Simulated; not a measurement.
C₃H₆FSb, SMILES `C=[C](F)[SbH][CH3]`, relaxed with RKS PBE0-D4/def2-TZVP in the Gaussian-basis code of the program from a PBE-D4/def2-SVP geometry. The force threshold is 0.005 eV/Å; the program also tests the step.

The species carries charge 0 and has multiplicity 1. Sb takes the def2 core potential.

Start:

```xyz
11

C     1.346    1.032    1.664
C     0.511    0.798    0.639
F     0.642    1.500   -0.511
Sb   -1.084   -0.703    0.642
C    -0.685   -1.272   -1.440
H     2.134    1.799    1.586
H     1.253    0.462    2.599
H    -2.266    0.480    0.164
H     0.137   -2.012   -1.460
H    -0.393   -0.366   -2.002
H    -1.595   -1.720   -1.882
```

(1) How much energy does the relaxation release, and in how many steps? (Estimate.)

(2) Which bonds change most? (Estimate.)

(3) Give the relaxed structure. (An estimate is asked.)

Results:

(1) The program gave: 0.07 eV, in 10 steps, 1 of them rejected.

(2) The program gave: Sb4–C5 from 2.195 to 2.155 Å; C2–Sb4 from 2.190 to 2.151 Å; Sb4–H8 from 1.739 to 1.713 Å; C1–C2 from 1.343 to 1.323 Å.

(3) Computed: 
```xyz
11

C     1.339    1.003    1.648
C     0.506    0.813    0.638
F     0.637    1.564   -0.475
Sb   -1.074   -0.645    0.604
C    -0.681   -1.268   -1.421
H     2.121    1.754    1.606
H     1.243    0.401    2.542
H    -2.239    0.517    0.130
H     0.175   -1.943   -1.424
H    -0.471   -0.399   -2.042
H    -1.554   -1.796   -1.805
```

Wall times of runs on this molecule (11 atoms): PBE0-D4/def2-SVP single point, 1 s; PBE0-D4/def2-TZVP relaxation, 37 s; PBE0-D4/def2-TZVP vibrational analysis, 2.5 min. They ran on 4 threads (processor not recorded). The program was a development build.
